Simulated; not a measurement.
A structure relaxed at r2SCAN-D4/def2-SVP, charge 0, singlet:

```xyz
15

C     2.592    0.138   -1.574
C    -1.827   -1.170    2.120
N    -1.279    0.054   -1.461
N    -0.118    1.837    0.469
O     1.588   -0.305   -0.703
O    -0.721   -0.968    1.284
W    -0.146    0.172   -0.113
H    -1.955    0.368   -2.151
H    -0.377    2.820    0.498
H     2.892    1.175   -1.339
H     2.251    0.096   -2.624
H     3.473   -0.516   -1.466
H    -2.017   -0.281    2.747
H    -1.622   -2.028    2.782
H    -2.735   -1.391    1.531
```

Problem. Give its formula, name or SMILES and point group.

Solution. W(NH)2(OMe)2 (C2H8N2O2W). Point group Cs (tolerance 0.1 Å).

Problem. Summarise the bond lengths by kind (pairs closer than 1.2 times the sum of covalent radii, bridged metal pairs left out).

Solution. 2 × C–O 1.40 Å; 2 × O–W 1.89 Å; 2 × N–W 1.76 Å; 6 × C–H 1.10 Å; 2 × H–N 1.02 Å. The metal has 4 neighbours: N 1.76 Å, N 1.76 Å, O 1.89 Å, O 1.89 Å.

In the def2 sets W takes a core potential; there is no spin–orbit coupling. Another isomer (singlet) lies 0.80 eV lower at PBE0-D4/def2-TZVP; other spin states weren't run for this one.

Cost: the r2SCAN-D4/def2-SVP relaxation behind this (15 atoms in its input) took 26 s of wall time on 4 threads of Arm Neoverse V1. The command was `dft run in.yaml --threads 4 --pin off --events-out ev --progress --plain --max-ram 4787MiB`. The host was shared, and the program was a development build.
